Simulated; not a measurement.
Series: Si29H36 with surface Si-H replaced by Si-NH2. All species are isolated molecules in the gas phase. Each species was relaxed from one start; no search for lower structures was made at this level. All members: neutral, multiplicity 1. Level: PBE0-D3(BJ)/def2-SVP // PBE-D3(BJ)/def2-SVP, beside PBE-D3(BJ)/def2-SVP at the same geometries.  Orbital energies are measured against the vacuum level.

| species | HOMO, PBE (eV) | HOMO, PBE0-D3(BJ) (eV) |
|---|---|---|
| Si29H36 nanodot | -6.21 | -7.17 |
| Si29H35(NH2)1 nanodot, groups spread as far apart as possible | -5.64 | -6.75 |
| Si29H34(NH2)2 nanodot, groups spread as far apart as possible | -5.52 | withheld |
| Si29H32(NH2)4 nanodot, groups spread as far apart as possible | -5.44 | -6.54 |
| Si29H30(NH2)6 nanodot, groups spread as far apart as possible | -5.11 | -6.24 |
| Si29H27(NH2)9 nanodot, groups spread as far apart as possible | -4.95 | -6.06 |

Task: Fit y = a + b·x, y being the HOMO at the first level, to the 5 complete rows by least squares, with x = the PBE value in eV. Give a, b and the rms residual, and predict the withheld value.

Result: Means of the 5 rows: x̄ = -5.47, ȳ = -6.552 eV. Σ(x − x̄)² = 0.9774 and Σ(x − x̄)(y − ȳ) = 0.8595, so b = 0.879 and a = ȳ − b·x̄ = -1.744 eV. The rms residual is 0.031 eV. At x = -5.52 the line gives -6.60 eV. The run for Si29H34(NH2)2 nanodot, groups spread as far apart as possible gave -6.62 eV, so the line is off by 0.02 eV, within twice the rms residual.

Codes: unnamed code.
